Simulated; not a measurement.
Reactions of CH$_{4}$AlN, SMILES `N=[CH][AlH2]`.

Isolated molecules relaxed with PBE0-D4/def2-TZVP; ΔE leaves out vibrations. CCSD(T)/CBS adds triple-zeta CCSD(T) − MP2 to the extrapolated MP2 energy (def2 sets, frozen cores). This one scheme is used for every species. Functionals use def2-TZVPP. B3LYP here is the variant with VWN-RPA as its local correlation; programs differ in this. For Se outer-core shells are correlated without core-valence functions, which leaves a few kJ/mol of doubt a bond. Scalar relativity is left out up to krypton. Each species was taken in one conformer, which may not be the lowest.

```
                                                              reaction  B2PLYP (kJ/mol)  ωB97X-V (kJ/mol)  B3LYP-D4 (kJ/mol)  ωB97M-V (kJ/mol)  CCSD(T)/CBS(def2) (kJ/mol)
`N=[CH][AlH2]` + `F[Si](F)(F)[SeH]` → `F[Si](F)(F)[AlH2]` + `N=C[SeH]`               70                70                 65                79                          77
                    `N=[CH][AlH2]` + `C=CC=C` → `C=CC=CC=N` + `[AlH3]`              -21               -19                -24               -16                         -17
            `N=[CH][AlH2]` + `C[S][AlH2]` → `[AlH2][S][AlH2]` + `CC=N`             -179              -179               -176              -179                        -181
              `N=[CH][AlH2]` + `N[SiH2]S` → `N[SiH2][S][AlH2]` + `C=N`             -141              -142               -142              -142                        -145
        `N=[CH][AlH2]` + `CC(C)(N)CN` → `N=[CH][AlH][NH2]` + `CC(C)CN`             -163              -151               -159              -154                        -157
                  `N=[CH][AlH2]` + `N[SiH3]` → `N[SiH2][AlH2]` + `C=N`               -2                -7                 -5                 0                          -5
```

Largest T1 diagnostic: 0.012, for `F[Si](F)(F)[AlH2]`.

Wall times of runs on species here (4 to 18 atoms): PBE0-D4/def2-TZVPP single point (18 runs), 0.35 to 22 s each on 2 to 4 threads, plus one NVIDIA H100 GPU for one of the runs; PBE0-D4/def2-TZVP vibrational analysis (16 runs), 6 s to 4.1 min each on 2 to 4 threads. They ran on various AMD EPYC and Arm Neoverse processors (where recorded). Some hosts and some GPUs were shared, so the times are rough. The program was a development build.
